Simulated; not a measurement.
Results of a calculation; reference values are marked as such.
Species: Hs2+. Configuration: [Rn] 5f14 6d5 7s1. Level of theory: Dirac Kohn-Sham, PBE, spin-unpolarised, spherical densities, finite nucleus; open shells fill j = l - 1/2 first; Fermi nuclear charge, rms radius 5.97 fm (estimated from 0.836 A^(1/3) + 0.57 fm) (a radial shooting solver on a logarithmic mesh with Libxc functionals).

Normalised radial functions P(r) = r R(r) (large component), r in bohr:

```
   r/bohr * 6p1/2 (the largest magnitude, 1.15, reaches the edge; | marks zero)
 0.001954                             |*
 0.003183                             | *
 0.005145                             |  *
 0.008314                             |   *
  0.01344                             |    *
  0.02171                             |    *
  0.03509                             |*
  0.05671                       *     |
  0.09239                       *     |
   0.1493                             |      *
   0.2413                             |    *
   0.3899              *              |
   0.6302                             |     *
    1.018                             |                          *
    1.646                             |            *
    2.681                             | *
    4.333                             *
    7.002                             *
    11.32                             *
```

6p1/2: eigenvalue -89.735 eV, 4 radial nodes at r = 0.0386, 0.117, 0.269, 0.585 bohr, <r> = 1.11 bohr, 90 % of the charge inside 1.59 bohr.

Run time: the calculation behind this took 0.29 s of wall time on one thread (processor not recorded).
